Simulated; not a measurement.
All-electron atom: Sg5+ in [Rn] 5f14 6d1.

Method: Dirac Kohn-Sham, LDA (Slater exchange, Perdew-Wang correlation), spin-unpolarised, spherical densities, finite nucleus; open shells fill j = l - 1/2 first; Fermi nuclear charge, rms radius 5.97 fm (estimated from 0.836 A^(1/3) + 0.57 fm); computed with a radial shooting solver on a logarithmic mesh with Libxc functionals.

Energy parts (hartree):
| part | energy |
|---|---|
| total | -40721.2074 |
| kinetic | 54900.3624 |
| electron-nucleus | -109614.4557 |
| Hartree | 14600.3068 |
| exchange-correlation | -607.4209 |

Orbitals (lengths in bohr, moments of r in powers of bohr; r(90%) holds 90 % of the orbital's charge):
1s1/2: occ. 2; eigenvalue (hartree) -6065.640; r(90%) 0.0206
2s1/2: occ. 2; eigenvalue (hartree) -1201.886; r(90%) 0.0718
2p1/2: occ. 2; eigenvalue (hartree) -1168.028; r(90%) 0.0611
2p3/2: occ. 4; eigenvalue (hartree) -875.4218; r(90%) 0.0775
3s1/2: occ. 2; eigenvalue (hartree) -318.1416; r(90%) 0.175
3p1/2: occ. 2; eigenvalue (hartree) -301.8802; r(90%) 0.167
3p3/2: occ. 4; eigenvalue (hartree) -232.0385; r(90%) 0.197
3d3/2: occ. 4; eigenvalue (hartree) -206.4100; r(90%) 0.175
3d5/2: occ. 6; eigenvalue (hartree) -193.6662; r(90%) 0.183
4s1/2: occ. 2; eigenvalue (hartree) -89.14545; r(90%) 0.363
4p1/2: occ. 2; eigenvalue (hartree) -81.35952; r(90%) 0.361
4p3/2: occ. 4; eigenvalue (hartree) -61.90386; r(90%) 0.418
4d3/2: occ. 4; eigenvalue (hartree) -49.66596; r(90%) 0.417
4d5/2: occ. 6; eigenvalue (hartree) -46.34871; r(90%) 0.432
4f5/2: occ. 6; eigenvalue (hartree) -30.22036; r(90%) 0.419
4f7/2: occ. 8; eigenvalue (hartree) -29.26816; r(90%) 0.426
5s1/2: occ. 2; eigenvalue (hartree) -23.13601; r(90%) 0.713
5p1/2: occ. 2; eigenvalue (hartree) -19.77370; r(90%) 0.735
5p3/2: occ. 4; eigenvalue (hartree) -14.43740; r(90%) 0.854
5d3/2: occ. 4; eigenvalue (hartree) -9.52303; r(90%) 0.936
5d5/2: occ. 6; eigenvalue (hartree) -8.74797; r(90%) 0.976
6s1/2: occ. 2; eigenvalue (hartree) -5.30161; r(90%) 1.52
6p1/2: occ. 2; eigenvalue (hartree) -4.19914; r(90%) 1.66
6p3/2: occ. 4; eigenvalue (hartree) -3.23161; r(90%) 1.99
5f5/2: occ. 6; eigenvalue (hartree) -3.15067; r(90%) 1.30
5f7/2: occ. 8; eigenvalue (hartree) -3.01284; r(90%) 1.34
6d3/2: occ. 1; eigenvalue (hartree) -1.96863; r(90%) 2.56
6d5/2: occ. 0; eigenvalue (hartree) -1.88101; r(90%) 2.66

The highest occupied level is 6d3/2 at -53.569 eV. Summed over all electrons, <r^2> = 40.96 bohr^2, which gives a Langevin (diamagnetic) susceptibility term of -32.4 x 10^-6 cm^3/mol.

Cost: the run behind this needed 0.28 s on one thread (processor not recorded).
